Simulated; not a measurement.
All-electron atom: Rf+ in [Rn] 5f14 7s2 7d1 (not the ground configuration).

All-electron calculation, scalar-relativistic Kohn-Sham, r2SCAN, spin-unpolarised, spherical densities, finite nucleus; meta-GGA in the generalised Kohn-Sham scheme; Fermi nuclear charge, rms radius 5.95 fm (estimated from 0.836 A^(1/3) + 0.57 fm). Program: a radial shooting solver on a logarithmic mesh with Libxc functionals.

Energy parts (eV):
total: -1046688.52
kinetic: 1309235.68
electron-nucleus: -2720203.23
Hartree: 380389.94
exchange-correlation: -16110.92

Orbitals (lengths in bohr, moments of r in powers of bohr; r(90%) holds 90 % of the orbital's charge):
orbital  occ.  eigenvalue (eV)       <r^4>  r(90%)   <1/r>
1s          2        -157823.3   9.869e-08  0.0211   156.3
2s          2        -31066.85  0.00001262  0.0741   36.95
2p          6        -24478.87  0.00001339  0.0752   28.36
3s          2        -8169.676   0.0004442   0.180   13.41
3p          6        -6384.896   0.0005949   0.194   11.06
3d         10        -5121.495   0.0004709   0.184   10.07
4s          2        -2246.317    0.008461   0.373   5.873
4p          6        -1665.297     0.01269   0.414   4.971
4d         10        -1181.379     0.01554   0.437   4.470
4f         14        -705.6039     0.01516   0.436   4.122
5s          2        -544.0680      0.1342   0.742   2.726
5p          6        -356.8161      0.2325   0.852   2.293
5d         10        -187.4777      0.4333   0.998   1.939
6s          2         -93.3792       3.041    1.62   1.172
6p          6         -48.6246       8.135    2.08  0.8996
5f         14         -32.5110       2.150    1.46   1.413
7s          2         -16.1450       125.2    4.12  0.4370
6d          0         -13.8919       59.65    3.44  0.5645
7p          0          -8.7185       467.0    5.76  0.3173
7d          1          -3.5875        4401    10.1  0.1757

The highest occupied level is 7d at -3.587 eV. The configuration is held as typed, so some empty levels lie below it. The density falls to 0.001 e/bohr^3 at r = 4.57 bohr.

Cost: the run behind this took 0.22 s of wall time on one thread (processor not recorded).
